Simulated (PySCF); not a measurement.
**NMR problem set**

Theoretical values (PySCF 2.14): shieldings: GIAO PBE0/pcSseg-1, GFN2-xTB structure, spin–spin couplings from B3LYP/pcJ-1 (spin–dipole term left out of most H,H and C,H couplings). Rapidly exchanging positions averaged, single conformer, non-relativistic, gas phase.

Shifts are taken against calculated references (same method and geometry level): TMS for $^{1}$H and $^{13}$C. Multiplet labels drop J under 1 Hz and among equivalent protons, and merge close values. Unscaled 3J(H,H) run several per cent high. Where no couplings were computed, multiplicities follow the n + 1 count of equivalent neighbours, and m marks all less simple cases (inequivalent or close neighbours, rings, F or P nearby). Vicinal couplings that depend on rotamer populations or ring flexing (ring, CH–CH, X–H and H–F types) are those of the one conformer. One-bond C–F couplings are unscaled and too large by tens of Hz. Shifts are as computed. Against solution values, carbons near 30 ppm lie about +3 ppm off and those near 130 ppm about +5 ppm. Of 1309 compounds with measured shifts, 239 miss one by over three times the rms of a fit or turn the order of signals round; such compounds aren't used in these exercises. OH and NH positions are gas-phase values without hydrogen bonding to other molecules.

**Question.** C7H13ClOSi. $^{1}$H NMR (400 MHz, computed): δ 10.04 (s, 1H), 5.52 (m, 1H), 5.15 (m, 1H), 2.31 (s, 3H), 2.10 (s, 3H), 1.89 (m, 1H), 0.97 (d, 3H). $^{13}$C{$^{1}$H} NMR (computed): δ 197.2, 166.1, 148.2, 27.8, 24.8, 22.6, 14.4. Give a structure.

**Answer.** `O=CC(=C(C)C)[C@H](C)[SiH2]Cl`. The formula gives 2 degrees of unsaturation (no ring in the answer). 7 carbon signals for 7 carbons: no two carbons are equivalent. Carbon types of the structure: 2 × C, 2 × CH, 3 × CH3, leaving 2 H on heteroatoms. δC 197.2: aldehyde carbonyl carbon; low-lying n→π* states of the double bond to the heteroatom give a large paramagnetic term (-260 ppm). δC 166.1: β carbon of a C=C–C=O unit; conjugation with the carbonyl draws π density from the β position. δC 148.2: α carbon of a C=C–C=O unit; as expected for a trigonal carbon in a double bond. δH 10.04: hydrogen on an aldehyde carbonyl carbon; deshielded by the polar, anisotropic C=O bond.

The shifts were computed for this structure.

**Question.** C5H4F2. $^{1}$H NMR (300 MHz, computed): δ 6.02 (ddt, J = 26.8, 18.8, 5.5 Hz, 1H), 5.69 (m, 2H), 2.82 (dt, J = 4.3, 1.7 Hz, 1H). $^{13}$C{$^{1}$H} NMR (computed): δ 149.1 (dd, J = 310.4, 12.5 Hz), 128.4 (dd, J = 25.5, 15.9 Hz), 90.4 (d, J = 2.4 Hz), 81.8 (dd, J = 222.1, 1.8 Hz), 80.0 (d, J = 37.1 Hz). Identify the compound.

**Answer.** SMILES C#C/C(F)=C/CF. Rings plus π bonds: 3 (no ring in the answer). 5 carbon signals for 5 carbons: no two carbons are equivalent. Carbon types of the structure: 2 × C, 2 × CH, 1 × CH2, which accounts for all hydrogens. δC 149.1: fully substituted alkene carbon; as expected for a trigonal carbon in a double bond. δC 128.4: alkene CH; an sp2 carbon of a C=C bond. δC 90.4: terminal alkyne carbon; the triple bond shields along its axis, which puts it between sp3 and sp2 carbons. δC 81.8: allylic sp3 CH2 bonded to F; pulled downfield by the heteroatom.

The shifts were computed for this structure.

**Question.** C5H10N2OSi. $^{1}$H NMR (500 MHz, computed): δ 7.38 (m, 1H), 6.56 (m, 1H), 6.18 (m, 1H), 5.01 (t, 1H), 2.14 (d, 2H), 0.34 (br s, 4H). $^{13}$C{$^{1}$H} NMR (computed): δ 158.8 (C), 145.1 (CH), 118.2 (CH), 111.9 (CH), 25.0 (CH2). Identify the compound.

**Answer.** `InChI=1S/C5H10N2OSi/c6-9(7)4-5-2-1-3-8-5/h1-3,9H,4,6-7H2`. The formula gives 3 degrees of unsaturation (1 ring in the answer). 5 carbon signals for 5 carbons: no two carbons are equivalent. Carbon types of the structure: 1 × C, 3 × CH, 1 × CH2, leaving 5 H on heteroatoms. δC 158.8: substituted aromatic carbon next to the ring oxygen. δC 145.1: aromatic CH next to the ring oxygen. δC 118.2, 111.9: aromatic CH. δH 2.14: hydrogen on an sp3 CH2 bonded to Si, on an aromatic ring; benzylic-type position, deshielded by the ring.

The data come from this structure; uniqueness wasn't tested.

Wall-clock times: PBE0/pcSseg-1 NMR shielding (3 runs, 11 to 23 atoms), 29 to 79 s each; B3LYP/pcJ-1 indirect spin-spin coupling (11 atoms), 66 s. They ran on one thread of Arm Neoverse N1 or Arm Neoverse V1. The times give a sense of scale, and aren't a controlled comparison. The hosts were shared with other jobs.
